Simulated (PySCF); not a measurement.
# [Ra(H2O)3]2+: from a saddle point downhill

PySCF 2.14.0, RKS PBE, Ra CRENBL with ECP78, O def2-SVP, H def2-SVP; non-relativistic Hamiltonian with scalar-relativistic core potentials where named; density fitting; no spin-orbit coupling. Relaxed within the symmetry of its start, the geometry (D3h) is

```xyz
10

Ra    0.0000    0.0000    0.0000
O     2.7517    0.0000    0.0000
H     3.3657    0.0000    0.7657
H     3.3657    0.0000   -0.7657
O    -1.3758    2.3830    0.0000
H    -1.6828    2.9148    0.7657
H    -1.6828    2.9148   -0.7657
O    -1.3759   -2.3830    0.0000
H    -1.6829   -2.9148    0.7657
H    -1.6829   -2.9148   -0.7657
```

and its lowest harmonic modes are -102, -101, -101, -22, -18, -18 cm⁻¹ (negative: unstable). It was moved along the lowest mode and relaxed again, within the group D3 that the move left.

Problem. Where does it end, and how much lower?

Solution. In D3, 0.027 eV lower, after 26 steps:
```xyz
10

Ra    0.0000    0.0000    0.0000
O     2.7401    0.0000    0.0000
H     3.3541    0.6744    0.3638
H     3.3541   -0.6744   -0.3638
O    -1.3700    2.3730    0.0000
H    -2.2610    2.5675    0.3638
H    -1.0930    3.2419   -0.3638
O    -1.3701   -2.3730    0.0000
H    -1.0930   -3.2419    0.3638
H    -2.2611   -2.5675   -0.3638
```

Problem. How do the contacts change?

Solution. 
```csv
contact,saddle (Å),end (Å)
Ra1–O2 (H2O),2.752,2.740
Ra1–O5 (H2O),2.752,2.740
Ra1–O8 (H2O),2.752,2.740
```


Problem. Is the end a minimum?

Solution. Yes, as far as the noise of the softest modes lets one tell (those above −25 cm⁻¹ count as noise); lowest modes -23, 17, 17, 31, 31, 87 cm⁻¹.

State: singlet.

Time and hardware: 4 timed runs behind this (inputs of 10 atoms) took 37 s to 2.8 min of wall time each, on 2 threads of Arm Neoverse N1. The hosts were shared with other jobs.
